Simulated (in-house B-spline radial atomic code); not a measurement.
Fm+: [Xe] 4f14 (5d3/2)3 (5d5/2)6 5f12 6s2 6p6 7s2 (with a hole in an inner shell)

All numbers are computed (Dirac-Hartree-Fock, average of the jj configuration; Fermi nucleus of rms radius 5.88517 fm) with an all-electron radial atomic-structure program (B-spline basis), not measured.

Screening seen three ways: the hydrogenic charge with the same mean radius, Z_r = [3n² - l(l+1)]/(2<r>), the one with the same energy, Z_e = n√(-2ε), and Slater's rules. Values are occupation-weighted means over j. An effective charge above Z reflects the relativistic contraction of the inner shells.

```tsv
shell	electrons	ε (eV)	<r> (bohr)	Z_r	Z_e	Slater
1s	2	-143050	0.01201	124.95	102.54	99.70
2s	2	-27825	0.04946	121.30	90.45	95.85
2p	6	-22989	0.04713	106.09	82.21	95.85
3s	2	-7312.2	0.1293	104.42	69.55	88.75
3p	6	-5957.5	0.1344	93.02	62.78	88.75
3d	10	-4674.4	0.1248	84.17	55.61	78.85
4s	2	-2012	0.279	86.02	48.64	72.25
4p	6	-1557.9	0.3011	76.39	42.80	72.25
4d	10	-1075.9	0.3142	66.84	35.57	60.85
4f	14	-624.73	0.3045	59.12	27.10	49.45
5s	2	-491.14	0.5704	65.74	30.04	42.35
5p	6	-340.71	0.6397	57.06	25.02	42.35
5d	9	-173.19	0.7468	46.20	17.84	29.20
6s	2	-85.143	1.253	43.08	15.01	12.90
6p	6	-45.248	1.551	34.16	10.94	12.90
5f	12	-26.863	1.044	30.18	7.03	19.15
7s	2	-12.8	3.449	21.31	6.79	3.85
```

The least bound orbital is 7s1/2 at -12.8 eV, and it is also the most diffuse (<r> = 3.449 bohr). The part-filled 5d shell lies below the filled 7s shell in orbital energy.

For the 1s electron the small component carries 15.5 % of the norm, the zero-frequency Breit interaction raises the level by 687.7 eV, self-energy by 496.5 eV, and vacuum polarisation lowers it by 141.1 eV.

Cost: the calculation behind this needed 2.3 s of wall time on one thread (processor not recorded).
